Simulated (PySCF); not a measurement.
Members of one series of related molecules.

All values: CAM-B3LYP/def2-SVPD (PySCF) at GFN2-xTB geometries, gas phase, one conformer each. Core orbitals are frozen in the response; Δα² is half the sum of the squared differences of the principal polarisabilities.

Task: Rank by mean static polarisability, highest first.
A. `FC(F)(F)[SiH2]S`
B. `S[SiH2]c1ccccc1`
C. `S[SiH2]N1CCCC1`
D. `N[SiH2]S`

Result: B (16.85 Å³), C (14.53 Å³), A (9.17 Å³), D (8.39 Å³).

Task: Rank by dipole moment, highest first.
A. `[SH:1][SiH2:2][c:3]1[cH:4][cH:5][cH:6][cH:7][cH:8]1` with H–S1–Si2–C3 55°, S1–Si2–C3–C4 -164°
B. `[SH:1][SiH2:2][N:3]1[CH2:4][CH2:5][CH2:6][CH2:7]1` with H–S1–Si2–N3 48°, S1–Si2–N3–C4 45°, Si2–N3–C4–C5 104°, N3–C4–C5–C6 23°, C4–C5–C6–C7 2°, C5–C6–C7–N3 -26°
C. `[SH:1][SiH2:2][C:3]([Cl:4])([Cl:5])[Cl:6]` with H–S1–Si2–C3 -14°
D. `[F:1][C:2]([F:3])([F:4])[SiH2:5][SH:6]` with C2–Si5–S6–H -17°

Result: B (2.35 D), A (2.05 D), D (1.70 D), C (0.82 D).

All values together:

```csv
SMILES,formula,μ (D),HOMO (eV),LUMO (eV),α (Å³),Δα (Å³),electrons,α per electron (Å³)
S[SiH2]c1ccccc1,C6H8SSi,2.05,-8.61,0.24,16.85,8.88,74,0.228
N[SiH2]S,H5NSSi,2.20,-8.66,0.93,8.39,1.92,42,0.200
S[SiH2]C(Cl)(Cl)Cl,CH3Cl3SSi,0.82,-9.13,-0.05,14.71,2.72,90,0.163
S[SiH2]N1CCCC1,C4H11NSSi,2.35,-8.04,1.01,14.53,3.75,72,0.202
FC(F)(F)[SiH2]S,CH3F3SSi,1.70,-9.31,0.24,9.17,2.10,66,0.139
```

Conformers: `[SH:1][SiH2:2][c:3]1[cH:4][cH:5][cH:6][cH:7][cH:8]1` with H–S1–Si2–C3 55°, S1–Si2–C3–C4 -164°; `[NH2:1][SiH2:2][SH:3]` with H–N1–Si2–S3 178° and -41°, N1–Si2–S3–H -52°; `[SH:1][SiH2:2][C:3]([Cl:4])([Cl:5])[Cl:6]` with H–S1–Si2–C3 -14°; `[SH:1][SiH2:2][N:3]1[CH2:4][CH2:5][CH2:6][CH2:7]1` with H–S1–Si2–N3 48°, S1–Si2–N3–C4 45°, Si2–N3–C4–C5 104°, N3–C4–C5–C6 23°, C4–C5–C6–C7 2°, C5–C6–C7–N3 -26°; `[F:1][C:2]([F:3])([F:4])[SiH2:5][SH:6]` with C2–Si5–S6–H -17°.

Timing: 5 timed runs behind this (TDDFT CAM-B3LYP/def2-SVPD; inputs of 8 to 18 atoms) took 11 s to 1.9 min of wall time each (median 58 s), on one thread of Arm Neoverse N1. The hosts were shared with other jobs, which can slow a run.
